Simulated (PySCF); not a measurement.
Bonds: Y1-N2 2.151 Å, Y1-N5 2.151 Å, Y1-N8 2.151 Å. N2 carries H3, H4; N5 carries H6, H7; N8 carries H9, H10.

Geometry: PBE0-D3(BJ)/def2-SVP; GIAO absolute shieldings from PySCF 2.14, gas phase, scalar relativity only through the core potential, averaged over equivalent atoms.

At PBE0/pcSseg-1 (def2-TZVP on Y) (121 basis functions, 12 s wall time on 1 thread of an x86-64 server CPU, shared host):
| atoms | σ (ppm) |
| --- | --- |
| N2/N5/N8 | 153.7 |
| H3/H4/H6/H7/H9/H10 | 28.68 |

Predict the values at wB97X-D/pcSseg-1 (def2-TZVP on Y) on the same geometry.

## Answers


```csv
atoms,σ at wB97X-D/pcSseg-1 (def2-TZVP on Y),change
N2/N5/N8,161.7,+8.0
H3/H4/H6/H7/H9/H10,28.99,+0.31
```

The largest change is at N2/N5/N8 (nitrogen bonded to Y, 2 H). Cost: 121 basis functions, 16 s wall time on 1 thread of an x86-64 server CPU, shared host.

Y is described by an effective core potential, so it has no shielding of its own here; spin–orbit effects on the atoms bonded to it, which can be large, are absent, and the values of these neighbours are rough.
